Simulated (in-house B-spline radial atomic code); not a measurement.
Ionisation energies along the 14-electron series, configuration [Ne] 3s2 3p2, as differences of self-consistent energies. Dirac energy differences include first-order Breit, QED and recoil terms. NIST's values go from ground level to ground level; the uncertainty of those that are theory runs from under 0.1 % in few-electron ions to several per cent in heavy many-electron ones. Computed with an all-electron radial atomic-structure program (B-spline basis): Dirac-Hartree-Fock, average of the configuration, finite nuclei.

For ions that NIST doesn't list, the configuration is carried over from the isoelectronic series.

```tsv
ion	configuration after	ionisation energy (eV)	IE/(q+1)² (eV)	Breit and QED recoil part (eV)	tabulated value (eV)	tabulated kind	computed minus tabulated (eV)
Rf90+	[Ne] 3s2 3p1	14446.7	1.7446	-28.274	15800	tabulated theory	-1353
Db91+	[Ne] 3s2 3p1	14790.1	1.7474	-29.392	16200	tabulated theory	-1410
Sg92+	[Ne] 3s2 3p1	15139.0	1.7504	-30.55	16600	tabulated theory	-1461
Bh93+	[Ne] 3s2 3p1	15493.7	1.7535	-31.749	17000	tabulated theory	-1506
Hs94+	[Ne] 3s2 3p1	15854.1	1.7567	-32.992	17500	tabulated theory	-1646
Mt95+	[Ne] 3s2 3p1	16220.6	1.76	-34.279	17900	tabulated theory	-1679
Ds96+	[Ne] 3s2 3p1	?	?	?	?	tabulated theory	?
Rg97+	[Ne] 3s2 3p1	16972.0	1.7672	-36.992	-	-	-
Cn98+	[Ne] 3s2 3p1	17357.2	1.771	-38.419	-	-	-
Fl100+	[Ne] 3s2 3p1	?	?	?	-	-	-
Mc101+	[Ne] 3s2 3p1	18553.2	1.7833	-42.993	-	-	-
Lv102+	[Ne] 3s2 3p1	18966.0	1.7877	-44.618	-	-	-
Ts103+	[Ne] 3s2 3p1	?	?	?	-	-	-
Og104+	[Ne] 3s2 3p1	19814.1	1.7972	-48.023	-	-	-
```

**Question.** Fill in the row of Ds96+.

**Answer.** ionisation energy (eV): 16593.1; IE/(q+1)² (eV): 1.7635; Breit and QED recoil part (eV): -35.612; tabulated value (eV): 18400; computed minus tabulated (eV): -1807.

**Question.** Fill in the row of Fl100+.

**Answer.** ionisation energy (eV): 18147.6; IE/(q+1)² (eV): 1.779; Breit and QED recoil part (eV): -41.419.

**Question.** Fill in the row of Ts103+.

**Answer.** ionisation energy (eV): 19386.2; IE/(q+1)² (eV): 1.7924; Breit and QED recoil part (eV): -46.295.

Where a p, d or f electron is removed, the computed value is a mean over both j, so it misses the tabulated one by a part of the spin-orbit splitting; averaging over terms and missing correlation add to the gap, relatively most at low charge.

Time and hardware: 28 timed runs behind this took 0.3 to 0.86 s of wall time each (median 0.43 s), on one thread (processor not recorded).
